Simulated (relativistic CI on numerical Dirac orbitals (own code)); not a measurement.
Calculated at this level of theory: Dirac-Coulomb-Breit CI, separate exchange-only KLI orbitals for each configuration, model QED, unscaled Slater integrals (own radial code, finite nucleus).

The strongest absorption lines from the ground level of an ion, among the configurations computed and to levels below about 1570 eV (vacuum wavelength in Å, gf): 15.840 (0.19), 23.732 (1.5), 28.084 (3.3), 53.695 (3.3), 74.597 (0.064).

Problem. Which ion is it?
A. Lv XLIX
B. Cn XLIII
C. Cn XLV
D. Rf XXXVII

Solution. C. Cn XLV has 68 electrons and the ground level 5s2 5p6 1S_0; the strongest line goes to 5s2 5p5 5d 3D°_1. The pattern of lines fixes the number of electrons, and along that sequence the line energies rise steadily with the charge (about as its square where n changes within one kind of shell, about linearly where n is kept but much faster in heavy ions where fine structure, which grows about as Z⁴, sets the gap, and irregularly where shells cross), which fixes Z. Configurations outside the model, such as inner-shell arrays, can give stronger lines. At this charge energies of transitions that change n are usually good to better than 1 %, and those within a shell (Δn = 0) to a few per cent.

LS names give the leading component of a level, which can be under half, so a name can repeat, a term be missing and a line seem to break the LS rules.

The run behind this needed 1.1 s of wall time on one thread of AMD EPYC 9R45 (Zen 5). The host was shared with other jobs.
